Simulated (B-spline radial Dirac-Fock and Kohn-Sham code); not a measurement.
## The Cs-like isoelectronic sequence (55 electrons), Z = 81 to 93

Level of theory: Dirac-Fock (average of configuration) total-energy differences with a finite nucleus, the Breit interaction including its frequency dependence, and self-energy and vacuum-polarisation corrections; a radial atomic solver. Binding energies in eV, tabulated ground configurations ([Kr] 4d10 4f9 throughout). The model has no electron correlation.

```tsv
ion	3p1/2	3d5/2	4s	4d3/2	outermost level	NIST ionisation energy
Tl²⁶⁺	4231.4	3201.0	1614.0	1157.9	871.6 (4f)	880 ± 40
Pb²⁷⁺	4414.2	3339.6	1699.3	1226.0	931.4 (4f)	930 ± 50
Bi²⁸⁺	4602.0	3481.3	1787.1	1296.0	992.9 (4f)	990 ± 50
Po²⁹⁺	4794.7	3626.0	1877.3	1367.9	1056.1 (4f)	1060 ± 50
At³⁰⁺	4992.6	3773.7	1970.1	1441.6	1121.1 (4f)	1120 ± 60
Rn³¹⁺	5195.6	3924.5	2065.3	1517.2	1187.8 (4f)	1180 ± 60
Fr³²⁺	5404.0	4078.3	2163.0	1594.6	1256.2 (4f)	1250 ± 60
Ra³³⁺	5617.7	4235.1	2263.4	1673.8	1326.4 (4f)	1320 ± 70
Ac³⁴⁺	?	?	?	?	?	?
Th³⁵⁺	6061.7	4557.8	2471.9	1837.9	1472.0 (4f)	1460 ± 70
Pa³⁶⁺	6292.3	4723.6	2580.3	1922.8	1547.3 (4f)	1520 ± 80
U³⁷⁺	6528.6	4892.5	2691.3	2009.5	1624.4 (4f)	1590 ± 80
Np³⁸⁺	6771.0	5064.3	2805.2	2098.1	1703.2 (4f)	1670 ± 80
```

**Question.** Fill in the row of Ac³⁴⁺.

**Answer.** 3p1/2 5836.9, 3d5/2 4394.9, 4s 2366.4, 4d3/2 1755.0, outermost 1398.3 (4f), NIST 1380 ± 70 eV.

NIST's values are for the lowest levels; a dash marks a value that is missing or belongs to another shell. Their kind here: theoretical. Where a p, d or f shell is open in either ion the computed value averages over both j values and all terms, while the table refers to the lowest levels; that difference holds spin-orbit splitting (largest in heavy or highly charged ions), term energies where several electrons share open shells, and correlation, and it can reach 10 % or more.
